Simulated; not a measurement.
Consider the redistribution: `[F][SnH2][GeH3]` + `CC(C)O[SiH](F)F` → `CC(C)[O][SnH2][F]` + `F[SiH](F)[GeH3]`.

Calculated with an electronic-structure code (gas phase, PBE0-D4/def2-TZVP geometries, no zero-point term in ΔE). CCSD(T)/CBS adds triple-zeta CCSD(T) − MP2 to the extrapolated MP2 energy (def2 sets, frozen cores). DFT in def2-TZVPP. def2 core potentials past Kr. For Ge, Sn outer-core shells are correlated without core-valence functions, which leaves a few kJ/mol of doubt a bond. Scalar relativity is left out up to krypton. Each species was taken in one conformer, which may not be the lowest.

`[F][SnH2][GeH3]`:

Z-matrix (Å, degrees):
```
Sn
Ge 1 2.596
F 1 1.933 2 104.6
H 1 1.707 2 115.6 3 -113.7
H 1 1.707 2 115.6 3 113.7
H 2 1.537 1 109.3 3 179.6
H 2 1.534 1 109.6 3 59.9
H 2 1.534 1 109.6 3 -60.7
```

`CC(C)O[SiH](F)F`:

Z-matrix (Å, degrees):
```
C
C 1 1.514
H 1 1.092 2 110.4
H 1 1.093 2 110.2 3 -119.9
H 1 1.093 2 111.3 3 119.8
C 2 1.511 1 112.7 3 59.3
O 2 1.430 1 109.9 3 179.1
H 2 1.097 1 109.3 3 -62.3
H 6 1.091 2 110.6 1 179.2
H 6 1.092 2 110.2 1 59.3
H 6 1.092 2 110.4 1 -60.6
Si 7 1.605 2 129.5 1 81.1
F 12 1.579 7 107.8 2 149.7
F 12 1.587 7 110.2 2 32.2
H 12 1.468 7 114.4 2 -89.9
```

`CC(C)[O][SnH2][F]`:

Cartesian coordinates in Å:
```
C 0.746 -1.486 -1.090
C -0.015 -0.535 -0.191
C -1.256 0.020 -0.863
O 0.874 0.518 0.162
Sn 0.636 1.538 1.799
F -0.971 2.573 1.565
H 0.115 -2.327 -1.387
H 1.074 -0.963 -1.991
H 1.628 -1.876 -0.579
H -0.321 -1.086 0.715
H -1.941 -0.786 -1.138
H -0.976 0.563 -1.769
H -1.786 0.712 -0.204
H 0.278 0.492 3.093
H 1.916 2.642 1.877
```

`F[SiH](F)[GeH3]`:

Z-matrix (Å, degrees):
```
Si
F 1 1.592
Ge 1 2.377 2 109.5
F 1 1.592 2 107.0 3 118.6
H 1 1.481 2 107.4 3 -126.4
H 3 1.536 1 109.5 2 179.0
H 3 1.536 1 109.5 2 -61.7
H 3 1.534 1 110.3 2 58.6
```

```tsv
level	ΔE (kJ/mol)
PBE-D4	122.4
B2PLYP	136.9
```

(1) What does CCSD(T)/CBS give? (Estimate.)

Largest T1 diagnostic among the species: 0.013.

Answers

(1) The program gave: +132.8 kJ/mol. The listed levels differ from it by -10.4, 4.1 kJ/mol.

In def2-TZVPP, CCSD(T) changes the Hartree–Fock value by −22.7 kJ/mol (the triples alone add −5.0 kJ/mol) and MP2 changes it by −19.5 kJ/mol. From PBE to PBE0 (25 % exact exchange), in def2-TZVPP and without D4, ΔE moves by +12.2 kJ/mol.

CCSD(T)/CBS has its own doubt, a few kJ/mol and more with outer-core shells, so smaller differences from it don't rank the levels.

Wall times of runs on species here (8 to 15 atoms): PBE0-D4/def2-TZVPP single point (4 runs), 1.2 to 9.5 s each on 2 to 4 threads, plus one NVIDIA H100 GPU for 2 of the runs; PBE-D4/def2-TZVPP single point (4 runs), 1 to 14 s each on 2 to 4 threads, plus one NVIDIA H100 GPU for 2 of the runs; CCSD(T)/def2-TZVPP single point (4 runs), 10 to 36 s each on 2 to 4 threads, plus one NVIDIA H100 GPU for 2 of the runs; PBE0-D4/def2-TZVP relaxation (4 runs), 8.5 to 78 s each on 2 to 4 threads, plus one NVIDIA H100 GPU for 2 of the runs; PBE0-D4/def2-TZVP vibrational analysis (2 runs), 43 to 45 s each on 4 threads. They ran on various AMD EPYC and Intel Xeon processors. The hosts and some GPUs were shared with other jobs. The program was a development build.
